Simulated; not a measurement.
`[SiH3][CH2][AlH][Br]`. The species carries charge 0 and has multiplicity 1. All single points use the PBE0-D4/def2-TZVP geometry. It is one conformer, not always the lowest.

```xyz
10

Si    0.493   -1.052   -0.899
C     0.608    0.163    0.518
Al   -0.922    1.338    0.667
Br   -2.768    0.545    1.705
H     0.276   -0.321   -2.180
H     1.729   -1.868   -1.040
H    -0.660   -1.969   -0.696
H     1.511    0.769    0.383
H     0.716   -0.411    1.445
H    -0.985    2.806    0.097
```

Q: What is the dipole moment at B3LYP/def2-TZVPP? (Estimate.)

A: the program gave: 1.83 D, with components (1.78, 0.40, 0.06) D in this frame, pointing from negative to positive charge.

Q: And with PBE, r2SCAN, ωB97M-V? (Best estimate.)

A: The calculation gave: PBE 1.75 D, r2SCAN 1.83 D, ωB97M-V 1.86 D.

Q: Give the Mulliken charges with B3LYP, r2SCAN, PBE in def2-TZVPP. (An estimate is asked.)

A: the program gave:
```csv
atom,B3LYP,r2SCAN,PBE
Si1,0.23,0.25,0.15
C2,-0.37,-0.38,-0.32
Al3,0.50,0.55,0.44
Br4,-0.26,-0.26,-0.23
H5,-0.07,-0.08,-0.06
H6,-0.07,-0.07,-0.05
H7,-0.06,-0.06,-0.04
H8,0.10,0.09,0.11
H9,0.11,0.09,0.11
H10,-0.12,-0.14,-0.10
```

B3LYP here is the variant with VWN-RPA as its local correlation; programs differ in this.

Wall-clock times of runs on this molecule (10 atoms): PBE0-D4/def2-TZVPP single point, 3.6 s; wB97M-V/def2-TZVPP single point, 14 s; PBE0-D4/def2-TZVP relaxation, 44 s. They ran on 4 threads of Arm Neoverse V1. The hosts were shared with other jobs. The program was a development build.
